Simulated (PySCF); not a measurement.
**One change at a time: excitation energies**

Level of theory: TDDFT CAM-B3LYP/def2-SVPD, vertical, gas phase, core orbitals frozen in the response (PySCF 2.14.0, density-fitted response routines). Geometries: GFN2-xTB; one conformer of each isolated species. Triplets are in the Tamm–Dancoff approximation. 'Strongest' means the level of largest summed f among the lowest 8 singlets; it needn't be the same kind of state in each.

Parent: `C=N[Si@@H](Cl)C#CC`, with lowest singlet excitation energy 3.98 eV, S1–T1 gap 0.58 eV, HOMO energy -8.56 eV, oscillator strength of the strongest level 0.04, HOMO–LUMO gap 8.56 eV, lowest triplet energy 3.40 eV. Its spectrum: 311 nm (f 0.000); 209 nm (f 0.001); 202 nm (f 0.013); 202 nm (f 0.001); 190 nm (f 0.042).

**Question.** How do these changes move the values? H on Si replaced by N=CH2 (`C=N[Si](Cl)(C#CC)N=C`); H on Si replaced by ethynyl (`C#C[Si@@](Cl)(C#CC)N=C`); H on Si replaced by Cl (`C=N[Si](Cl)(Cl)C#CC`).

**Answer.** 

```json
{"change": "H on Si replaced by N=CH2", "SMILES": "C=N[Si](Cl)(C#CC)N=C", "Δ S1 (eV)": "+0.07", "Δ S1−T1 (eV)": "+0.01", "Δ HOMO (eV)": "+0.02", "Δ f (strongest)": "0.00", "Δ gap (eV)": "-0.12", "Δ T1 (eV)": "+0.07"}
{"change": "H on Si replaced by ethynyl", "SMILES": "C#C[Si@@](Cl)(C#CC)N=C", "Δ S1 (eV)": "+0.01", "Δ S1−T1 (eV)": "-0.01", "Δ HOMO (eV)": "-0.05", "Δ f (strongest)": "-0.01", "Δ gap (eV)": "-0.10", "Δ T1 (eV)": "+0.01"}
{"change": "H on Si replaced by Cl", "SMILES": "C=N[Si](Cl)(Cl)C#CC", "Δ S1 (eV)": "+0.07", "Δ S1−T1 (eV)": "0.00", "Δ HOMO (eV)": "-0.29", "Δ f (strongest)": "+0.07", "Δ gap (eV)": "+0.05", "Δ T1 (eV)": "+0.07"}
```

All changes raise S1, and it rises most with H on Si replaced by N=CH2 and H on Si replaced by Cl (+0.07 eV). S1 is simply the lowest singlet of each species and needn't be the same kind of state throughout.

Lowest levels of each derivative:
- `C=N[Si](Cl)(C#CC)N=C`: 4.06 eV (f 0.000); 4.14 eV (f 0.000); 5.91 eV (f 0.002)
- `C#C[Si@@](Cl)(C#CC)N=C`: 3.99 eV (f 0.000); 5.76 eV (f 0.000); 5.99 eV (f 0.000)
- `C=N[Si](Cl)(Cl)C#CC`: 4.05 eV (f 0.000); 5.82 eV (f 0.000); 6.09 eV (f 0.010)

Time and hardware: 4 timed runs behind this (TDDFT CAM-B3LYP/def2-SVPD; inputs of 13 to 16 atoms) took 65 s to 2.2 min of wall time each, on one thread of Arm Neoverse N1. The hosts were shared with other jobs.
